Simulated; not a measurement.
Ionisation ladder of lithium, from Li I to Li III. Each ion is in the ground configuration listed by NIST, and IE = E(next ion) - E(this ion), with E = 0 for the bare nucleus. Calculated with a radial shooting solver on a logarithmic mesh with Libxc functionals: non-relativistic Kohn-Sham, PBE, spin-polarised, spherical densities, point nucleus; open shells are filled with parallel spins first.

| species | configuration | E (hartree) | IE, Delta-SCF (eV) | IE, NIST (eV) | kind | error (eV) |
|---|---|---|---|---|---|---|
| Li I | [He] 2s1 | -7.46218 | 5.590 | 5.392 | exp. | +0.198 |
| Li II | [He] | -7.25675 | 75.361 | 75.640 | theory | -0.279 |
| Li III | 1s1 | -4.48729 | 122.11 | 122.45 | theory | -0.3 |

Reference values: NIST Atomic Spectra Database (exp. = measured, semi-emp. = semi-empirical, theory = theoretical value adopted there). The ionisation energy per charge of the ion left behind rises most, in proportion, at Li II ([He]), from 5.590 to 37.680 eV.

Timing: 3 timed runs behind this took 0.06 to 0.12 s of wall time each, on one thread (processor not recorded).
